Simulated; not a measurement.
Mg III, configuration [Ne].

Method: Dirac Kohn-Sham, RPBE, spin-unpolarised, spherical densities, point nucleus; computed with a radial shooting solver on a logarithmic mesh with Libxc functionals.

Energy parts (eV):
part                      energy
total                  -5429.919
kinetic                 5438.502
electron-nucleus      -12823.599
Hartree                 2392.462
exchange-correlation    -437.285

Orbitals (lengths in bohr, moments of r in powers of bohr; <r^-3> diverges for s and p1/2; r(max) is where P^2 peaks):
| orbital | occ. | eigenvalue (eV) | <r^-3> | <r> | <r^4> | r(max) | small-component weight |
|---|---|---|---|---|---|---|---|
| 1s1/2 | 2 | -1280.647 | - | 0.1305 | 0.001371 | 0.08502 | 1.79e-03 |
| 2s1/2 | 2 | -100.0664 | - | 0.6941 | 0.6395 | 0.5462 | 2.32e-04 |
| 2p1/2 | 2 | -66.8314 | - | 0.6824 | 0.8307 | 0.4777 | 2.10e-04 |
| 2p3/2 | 4 | -66.5411 | 25.58 | 0.6847 | 0.8406 | 0.4793 | 2.09e-04 |

The highest occupied level is 2p3/2 at -66.541 eV. Summed over all electrons, <r^2> = 4.797 bohr^2, which gives a Langevin (diamagnetic) susceptibility term of -3.8 x 10^-6 cm^3/mol.

Timing: the calculation behind this took 0.05 s of wall time on one thread (processor not recorded).
